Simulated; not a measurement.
Reactions of CH$_{7}$BOSi (`B[SiH2]OC`).

Program: an electronic-structure code. Geometries: PBE0-D4/def2-TZVP. ΔE: electronic, gas phase. CBS: MP2 limit from def2 TZ/QZ plus the TZ coupled-cluster correction, frozen cores. This one scheme is used for every species. DFT in def2-TZVPP. For Ga outer-core shells are correlated without core-valence functions, which leaves a few kJ/mol of doubt a bond. Scalar relativity is left out up to krypton. Each species was taken in one conformer, which may not be the lowest. Close contacts that the SMILES don't draw, and that count in the energies: N···B 2.03 Å in `FB1C=NC1`; N···B 1.93 Å in `BB1C=NC1`.

| reaction | PBE0-D4 (eV) | PBE-D4 (eV) | r2SCAN-D4 (eV) | CCSD(T)/CBS(def2) (eV) |
| --- | --- | --- | --- | --- |
| `B[SiH2]OC` + `CSBO` → `CO[SiH2]SC` + `BBO` | 0.05 | 0.06 | 0.05 | 0.02 |
| `B[SiH2]OC` + `F[SiH]([SiH3])O[SiH3]` → `B[SiH2][SiH3]` + `CO[SiH](F)O[SiH3]` | -0.64 | -0.62 | -0.68 | -0.63 |
| `B[SiH2]OC` + H–F → `B[SiH2]F` + CH₃OH | -0.40 | -0.41 | -0.44 | -0.39 |
| `B[SiH2]OC` + silanol → `CO[SiH2]O[SiH3]` + BH₃ | -1.40 | -1.30 | -1.49 | -1.57 |
| `B[SiH2]OC` + `BN[SiH2]F` → `CO[SiH2]N[SiH2]F` + `BB` | 0.42 | 0.45 | 0.36 | 0.41 |
| `B[SiH2]OC` + `FB1C=NC1` → `BB1C=NC1` + `CO[SiH2]F` | -0.29 | -0.30 | -0.38 | -0.36 |
| `B[SiH2]OC` + PH₃ → `CO[SiH2]P` + BH₃ | -0.41 | -0.38 | -0.41 | -0.43 |
| `B[SiH2]OC` + CH₃OH → `CO[SiH2]OC` + BH₃ | -1.23 | -1.16 | -1.33 | -1.38 |
| `B[SiH2]OC` + `F[SiH](F)C[O][AlH2]` → `BOC[SiH](F)F` + `CO[SiH2][AlH2]` | -0.36 | -0.39 | -0.26 | -0.26 |
| `B[SiH2]OC` + `[SH][GaH][Cl]` → `B[S][GaH][Cl]` + `CO[SiH3]` | -1.13 | -1.13 | -1.15 | -1.15 |

Largest T1 diagnostic: 0.015, for `BB1C=NC1`.

Wall-clock times of runs on species here (2 to 14 atoms): PBE-D4/def2-TZVPP single point (28 runs), 0.2 to 10 s each on 2 to 4 threads, plus one NVIDIA H100 GPU for 3 of the runs; PBE0-D4/def2-TZVP vibrational analysis (23 runs), 1.2 s to 3.5 min each on 2 to 4 threads, plus one NVIDIA H100 GPU for one of the runs. They ran on various AMD EPYC, Arm Neoverse and Intel Xeon processors (where recorded). Some hosts and some GPUs were shared with other jobs. The program was a development build.
